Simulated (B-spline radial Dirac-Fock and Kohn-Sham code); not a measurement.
**Binding energies of Ds¹⁷⁺**

System: darmstadtium as Ds¹⁷⁺ in the configuration [Rn] 5f7 (tabulated as the ground configuration, which this calculation does not bear out); nuclear rms radius 6.0522 fm (A = 282).

Method: relaxed Dirac-Fock hole states (ΔSCF) with Breit and QED corrections and a finite nucleus. Computed with an atomic code on a B-spline grid. No correlation. Energies are counted from the vacuum level.

All terms are in eV, carry their sign (relaxation lowers the binding energy) and add up to the binding energy; ⟨r⟩ is the mean radius of the orbital in the initial state.

```csv
subshell,−ε (Koopmans),relaxation,Breit,self-energy,vacuum polarisation,binding energy,⟨r⟩ (bohr)
K,183611.0,-119.33,-920.57,-746.47,252.07,182076.7,0.010
L1,37504.7,-67.18,-127.69,-140.94,47.84,37216.7,0.042
L2,36447.0,-75.09,-213.09,-29.13,11.14,36140.8,0.033
L3,26657.9,-63.49,-93.35,-12.53,-1.28,26487.2,0.046
M1,10381.8,-35.94,-27.51,-32.57,11.54,10297.3,0.110
M2,9880.7,-38.22,-45.70,-7.59,3.00,9792.2,0.102
M3,7506.7,-32.08,-18.81,-3.65,-0.43,7451.7,0.125
M4,6737.1,-36.55,-18.35,1.70,-0.47,6683.5,0.107
M5,6324.5,-34.76,-12.26,0.75,-0.43,6277.8,0.113
N1,3255.9,-15.26,-7.16,-9.21,3.30,3227.6,0.237
N2,3013.4,-15.71,-11.95,-1.96,0.84,2984.6,0.232
N3,2334.2,-12.68,-4.17,-0.89,-0.16,2316.2,0.274
N4,1958.1,-13.37,-3.65,0.57,-0.17,1941.4,0.265
N5,1845.5,-12.59,-2.07,0.32,-0.15,1831.0,0.277
N6,1352.6,-14.19,-0.71,0.59,-0.13,1338.2,0.256
N7,1320.1,-13.77,0.02,0.47,-0.13,1306.7,0.262
O1,1116.3,-4.87,-1.96,-2.67,0.96,1107.8,0.469
O2,1006.0,-4.76,-3.21,-0.50,0.23,997.8,0.477
O3,810.3,-3.48,-0.96,-0.20,-0.06,?,0.553
O4,644.1,-3.21,-0.72,0.20,-0.06,640.3,0.582
O5,614.4,-2.92,-0.32,0.13,-0.05,611.2,0.604
"O6,7",417.5,-2.30,0.15,0.16,-0.04,415.5,0.677
P1,458.0,-0.80,-0.59,-0.82,0.30,456.1,0.893
P2,410.2,-0.79,-0.92,-0.14,0.07,408.4,0.927
P3,351.8,-0.49,-0.27,-0.04,-0.02,350.9,1.060
```

**Question.** Which binding energy belongs in the row of O3?

**Answer.** 805.6 eV, the sum of the terms in that row (to rounding).

For the deepest level, K (1s), the Breit terms make up -0.506 % of the binding energy, QED -0.272 % and orbital relaxation -0.066 %.

Going to the tabulated ground configuration of the next ion removes an electron from O6,7 (5f), computed at 415.5 eV. NIST lists 422 ± 3 eV as the ionisation energy of this species (theoretical), +6.49 eV from the computed value. Where a p, d or f shell is open in either ion the computed value averages over both j values and all terms, while the table refers to the lowest levels; that difference holds spin-orbit splitting (largest in heavy or highly charged ions), term energies where several electrons share open shells, and correlation, and it can reach 10 % or more.
